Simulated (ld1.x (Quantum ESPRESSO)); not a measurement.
## Pseudopotential generation for Ho (Z = 67): ultrasoft, PBEsol, scalar-relativistic.

The input file (ld1.x (Quantum ESPRESSO) 7.5):

```
&input
   title='Ho', zed=67., rel=1, dft='PBESOL', iswitch=3,
   config='[Xe] 4f10 5d0 6s0 6p0',
   nld=3, rlderiv=3.65, eminld=-8.0, emaxld=5.0, deld=0.04
 /
 &inputp
   pseudotype=3, tm=.true., lloc=-1, rcloc=2.50,
   nlcc=.false.,
   which_augfun='PSQ', rmatch_augfun_nc=.true.,
   file_pseudopw='Ho.UPF', file_wfcaegen='ae.wfc', file_wfcncgen='nc.wfc', file_beta='beta', file_chi='chi', file_wfcusgen='us.wfc'
 /
6
5S  1  0   2.00   0.00  1.60  1.65  0.0
6S  2  0   0.00   0.00  1.60  1.65  0.0
5P  2  1   6.00   0.00  1.85  1.95  0.0
6P  3  1   0.00   0.00  1.85  1.95  0.0
5D  3  2   0.00   0.00  2.40  3.35  0.0
5D  3  2   0.00  -1.05  2.40  3.35  0.0
 &test
   configts(1)='5s2 5p6 5d0 6s0 6p0'
 /
```

Command:

```bash
ld1.x < Ho.in > Ho.out
```

The program printed (shortened: banner, matrices, multipoles, cross overlaps and the repeated all-electron block are left out):

```
[... start of the log left out ...]
     s(4P/4P) =  1.000000  <r> =   0.5495  <r2> =    0.3436  r(max) =   0.5068
     s(3D/3D) =  1.000000  <r> =   0.2079  <r2> =    0.0507  r(max) =   0.1687
     s(5S/5S) =  1.000000  <r> =   1.2506  <r2> =    1.7569  r(max) =   1.1278
     s(5P/5P) =  1.000000  <r> =   1.4539  <r2> =    2.3900  r(max) =   1.2780
     s(4D/4D) =  1.000000  <r> =   0.5948  <r2> =    0.4106  r(max) =   0.5196
     s(4F/4F) =  1.000000  <r> =   0.7852  <r2> =    0.8011  r(max) =   0.5196
     s(5D/5D) =  1.000000  <r> =   2.0892  <r2> =    5.0276  r(max) =   1.7251
     s(6S/6S) =  1.000000  <r> =   2.9927  <r2> =    9.9741  r(max) =   2.7740
     s(6P/6P) =  1.000000  <r> =   3.5673  <r2> =   14.1972  r(max) =   3.3046

     ------------------------ End of All-electron run ------------------------

     --------------------- Generating US pseudopotential ---------------------

      Generating local potential from pseudized AE potential:
      Matching radius rcloc =   2.5000

      Local pseudo, rcloc= 2.510 Estimated cut-off energy=     3.63 Ry
      Wfc-us  5S rcutus= 1.641  Estimated cut-off energy=    19.33 Ry
      Wfc-us  6S rcutus= 1.641  Estimated cut-off energy=    35.33 Ry
      Wfc-us  5P rcutus= 1.955  Estimated cut-off energy=    21.74 Ry
      Wfc-us  6P rcutus= 1.955  Estimated cut-off energy=    38.03 Ry
      Wfc-us  5D rcutus= 3.388  Estimated cut-off energy=    10.58 Ry
      Wfc-us  5D rcutus= 3.388  Estimated cut-off energy=    18.49 Ry

      Problem with multipole  6  2:  6  2 l3=  4     -0.0000160

     Q pseudized with Bessel functions
     Expected ecutrho=     136.7647 due to l1=  0   l2=  2

 %%%%%%%%%%%%%%%%%%%%%%%%%%%%%%%%%%%%%%%%%%%%%%%%%%%%%%%%%%%%%%%%%%%%%%%%%%%%%%
     Error in routine chargeps (1):
     negative rho
 %%%%%%%%%%%%%%%%%%%%%%%%%%%%%%%%%%%%%%%%%%%%%%%%%%%%%%%%%%%%%%%%%%%%%%%%%%%%%%

     stopping ...
```

The run stopped because the spherical valence density built from the smooth waves and the augmentation charge turned negative at some radius.

The run took about 0.16 s on one core of a shared server CPU.
